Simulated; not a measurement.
These are frozen-core CCSD(T)/def2-SVP // B3LYP-D3(BJ)/def2-SVP values and carry that method's errors.

Input:
```yaml
crystal:
  periodic: [false, false, false]
  atoms:
    - { symbol: Ca, position_ang: [-0.001883, -0.005663, -0.000005] }
    - { symbol: C, position_ang: [0.004916, 1.208955, 2.345463] }
    - { symbol: C, position_ang: [-1.145509, 0.374398, 2.350376] }
    - { symbol: C, position_ang: [-0.707282, -0.977639, 2.352517] }
    - { symbol: C, position_ang: [0.713996, -0.978654, 2.348924] }
    - { symbol: C, position_ang: [1.154148, 0.372743, 2.344564] }
    - { symbol: H, position_ang: [0.005779, 2.299428, 2.378778] }
    - { symbol: H, position_ang: [-2.182186, 0.712217, 2.388244] }
    - { symbol: H, position_ang: [-1.348752, -1.859219, 2.39249] }
    - { symbol: H, position_ang: [1.3544, -1.861149, 2.385599] }
    - { symbol: H, position_ang: [2.191489, 0.709059, 2.377092] }
    - { symbol: C, position_ang: [-0.001908, 1.20951, -2.34521] }
    - { symbol: C, position_ang: [1.14656, 0.372254, -2.348382] }
    - { symbol: C, position_ang: [0.705179, -0.978748, -2.351542] }
    - { symbol: C, position_ang: [-0.716101, -0.976442, -2.350331] }
    - { symbol: C, position_ang: [-1.153103, 0.375984, -2.346413] }
    - { symbol: H, position_ang: [-0.000178, 2.299988, -2.378294] }
    - { symbol: H, position_ang: [2.184105, 0.707588, -2.384372] }
    - { symbol: H, position_ang: [1.344624, -1.861842, -2.390553] }
    - { symbol: H, position_ang: [-1.358477, -1.857452, -2.38834] }
    - { symbol: H, position_ang: [-2.189615, 0.714685, -2.380701] }
basis:
  gaussian: { orbitals: def2-SVP }
correlation:
  method: ccsd_t
```

Output:

```
Functional definition: HF
2244 factors; integrals over basis functions are off by at most 1.6e-3 eV
mean field evaluation 1: about -28862.4625 eV, gradient 4.8e1 eV
mean field evaluation 2: about -28862.7243 eV, gradient 4.8e1 eV
mean field evaluation 4: about -28869.5921 eV, gradient 5.2e0 eV
mean field evaluation 8: about -28869.6879 eV, gradient 8.0e-2 eV
mean field evaluation 16: about -28869.4075 eV, gradient 3.8e-1 eV
mean field -28869.68790248 eV, -1060.9414618390 hartree, gradient 5.7e-6 eV, S^2 0.000000; 0 other end points of the search recorded, 0 dependent functions left out
15 core orbitals not correlated
reference -28869.68790248 eV, -1060.9414618390 hartree; 30, 30 occupied and 169, 169 virtual orbitals, 2244 factors
second order -40.27349831 eV of doubles, -0.00000000 eV of singles
cycle   1  -40.72188718 eV  change   -4.5e-1 eV  update   1.4e-1
cycle   2  -41.78439570 eV  change    -1.1e0 eV  update   4.0e-2
cycle   3  -41.97020966 eV  change   -1.9e-1 eV  update   1.5e-2
cycle   4  -41.97038911 eV  change   -1.8e-4 eV  update   3.5e-3
cycle   5  -41.97314345 eV  change   -2.8e-3 eV  update   1.1e-3
cycle   6  -41.97322351 eV  change   -8.0e-5 eV  update   2.4e-4
cycle   7  -41.97314867 eV  change    7.5e-5 eV  update   6.8e-5
perturbative correction -1.76117789 eV, -0.0647220936 hartree
Total energy: -28913.42222904 eV, -1062.5486686957 hartree
```

Cost: roughly 14 core-minutes.
